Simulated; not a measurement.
Species: Mn23+. Configuration: [He]. Method: scalar-relativistic Kohn-Sham, LB94 model potential, spin-unpolarised, spherical densities, finite nucleus; Fermi nuclear charge, rms radius 3.7057 fm; computed with a radial shooting solver on a logarithmic mesh with Libxc functionals.

Normalised radial functions P(r) = r R(r), r in bohr:

```
   r/bohr * 1s, o 2s, + 2p (the largest magnitude, 3.65, reaches the edge; | marks zero, & curves that meet)
 0.002015                             +o  *
 0.002442                             + o *
 0.002958                             + o  *
 0.003585                             + o   *
 0.004309                             +  o   *
 0.005221                             +  o     *
 0.006326                             +   o     *
 0.007665                             +   o       *
 0.009287                             +    o        *
  0.01125                             |+   o          *
  0.01363                             |+    o           *
  0.01652                             |+     o            *
  0.01986                             |+      o             *
  0.02406                             | +     o               *
  0.02916                             |  +    o                 *
  0.03533                             |   +   o                  *
   0.0428                             |    + o                   *
  0.05186                             |     &                   *
  0.06284                             |   o   +               *
  0.07614                             |o        +          *
  0.09153                          o  |           +    *
   0.1109                      o      |            *+
   0.1344                  o          |        *     +
   0.1628               o             |    *          +
   0.1973             o               |  *            +
    0.239             o               |*            +
   0.2896                o            *          +
   0.3509                   o         *       +
   0.4218                       o     *    +
   0.5111                          o  * +
   0.6193                            o*+
   0.7504                             &
```

1s: eigenvalue -8094.8 eV, 0 radial nodes, <r> = 0.0603 bohr, 90 % of the charge inside 0.108 bohr. 2s (empty): eigenvalue -1980.6 eV, 1 radial node at r = 0.0803 bohr, <r> = 0.245 bohr, 90 % of the charge inside 0.374 bohr. 2p (empty): eigenvalue -1945.3 eV, 0 radial nodes, <r> = 0.207 bohr, 90 % of the charge inside 0.332 bohr.

The run behind this took 0.18 s of wall time on one thread (processor not recorded).
